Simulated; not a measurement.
```yaml
crystal:
  periodic: [false, false, false]
  atoms:
    - {symbol: Ru, position_ang: [0.200383, 0.061940, 0.000266]}
    - {symbol: C, position_ang: [0.598823, -1.265992, 2.061311]}
    - {symbol: C, position_ang: [1.052207, -2.629127, 2.159627]}
    - {symbol: C, position_ang: [0.276324, -3.731834, 2.214047]}
    - {symbol: C, position_ang: [1.437198, -0.115061, 1.914902]}
    - {symbol: C, position_ang: [0.630706, 1.069301, 1.911548]}
    - {symbol: C, position_ang: [-0.731402, 0.652369, 1.895334]}
    - {symbol: C, position_ang: [-0.739810, -0.781041, 1.881665]}
    - {symbol: H, position_ang: [2.140551, -2.754753, 2.199749]}
    - {symbol: H, position_ang: [0.719195, -4.726491, 2.298776]}
    - {symbol: H, position_ang: [-0.815496, -3.673729, 2.185761]}
    - {symbol: H, position_ang: [2.527033, -0.130355, 1.945099]}
    - {symbol: H, position_ang: [1.000024, 2.092904, 1.947486]}
    - {symbol: H, position_ang: [-1.611292, 1.294273, 1.918137]}
    - {symbol: H, position_ang: [-1.638944, -1.395971, 1.884899]}
    - {symbol: C, position_ang: [-0.216387, 1.383283, -2.061462]}
    - {symbol: C, position_ang: [-0.605586, 2.766056, -2.160676]}
    - {symbol: C, position_ang: [-1.866447, 3.243765, -2.214791]}
    - {symbol: C, position_ang: [1.123343, 0.900705, -1.915918]}
    - {symbol: C, position_ang: [1.119809, -0.532168, -1.911481]}
    - {symbol: C, position_ang: [-0.241722, -0.950849, -1.893685]}
    - {symbol: C, position_ang: [-1.052576, 0.231206, -1.880185]}
    - {symbol: H, position_ang: [0.224987, 3.480438, -2.201823]}
    - {symbol: H, position_ang: [-2.057727, 4.315566, -2.300238]}
    - {symbol: H, position_ang: [-2.737747, 2.583291, -2.185507]}
    - {symbol: H, position_ang: [2.017049, 1.524543, -1.947529]}
    - {symbol: H, position_ang: [1.999587, -1.172584, -1.947622]}
    - {symbol: H, position_ang: [-0.610213, -1.975796, -1.915224]}
    - {symbol: H, position_ang: [-2.141870, 0.236081, -1.882497]}
basis:
  gaussian: {orbitals: def2-TZVP, initial_orbitals: start.molden}
magnetization: {spin_polarized: true, initial_magnetization: 2}
hamiltonian: {xc: pbe0, dispersion: d4}
scf: {omitted_lower_state_checks: [starts]}
output: {orbitals: {seedname: orbitals}}
```

The file start.molden holds the orbitals of an earlier run on this structure, at another level or in another basis.

```sh
$ dft run in.yaml --threads 4 --pin off --events-out ev --progress --plain --max-ram 6963MiB
```

Q: Does this run fit into the memory that it is given?

A: No. It has 558 basis functions, and the program plans for 10 GiB where 7 GiB are given.

Timing: a run of the PBE0-D4/def2-TZVP single point behind this (29 atoms in its input) lasted 19 s of wall time on 4 threads of Arm Neoverse V2. The host was shared with other jobs. The program was a development build.
